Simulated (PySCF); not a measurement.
## [Ra(NH2)3]− at several levels of theory

Computed with PySCF 2.14.0 (density fitting, no spin-orbit coupling) at the geometry relaxed with PBE0:

```xyz
10
[Ra(NH2)3]− (singlet)
Ra   -0.0008    0.0203    0.1063
N     2.6401   -0.0106    0.2144
H     3.2571   -0.8309    0.1910
H     3.3110    0.7668    0.2269
N    -1.3178    2.2962   -0.1787
H    -0.9785    3.2655   -0.1840
H    -2.3293    2.4189   -0.3096
N    -1.3153   -2.2690    0.0002
H    -0.9427   -3.2250    0.0415
H    -2.3238   -2.4323   -0.1080
```

```
    level                                           basis    state  HOMO (eV)  gap (eV)  charge on Ra1 (e)  dipole about the centre of mass (D)  largest force component (eV/Å)
     PBE0    Ra CRENBL with ECP78, N def2-SVP, H def2-SVP  singlet      -0.68      3.51               0.65                                 0.53                            0.02
CAM-B3LYP                                        the same  singlet      -2.00      5.36               0.66                                 0.53                            0.06
     PBE0  Ra CRENBL with ECP78, N def2-TZVP, H def2-TZVP  singlet      -0.95      3.79               1.21                                 0.59                            0.61
```

Charges are Mulliken's, which hang on the basis. The relaxation used the grid (50, 194), these runs (75, 302) or, all-electron (x2c bases, spin-free X2C Hamiltonian), (99, 590).

What does BLYP with Ra CRENBL with ECP78, N def2-SVP, H def2-SVP give here?

state singlet, HOMO (eV) 0.49, gap (eV) 1.78, charge on Ra1 (e) 0.38, dipole about the centre of mass (D) 0.48, largest force component (eV/Å) 0.46. Time: 6.1 s on 2 threads of AMD EPYC 7R43 64-Core Processor (Zen 3), on a shared host, from an already converged density.

In the first row's basis the gap widens with exact exchange: 1.8 eV for BLYP (none); 3.5 eV for PBE0 (a fixed share); 5.4 eV for CAM-B3LYP (rising or full at long range).

No frequency check is given that shows the relaxed geometry to be a minimum, and it was reached by following one of several unstable modes of a saddle point.

The highest filled level of some runs lies above zero, as often for anions with such functionals and bases.
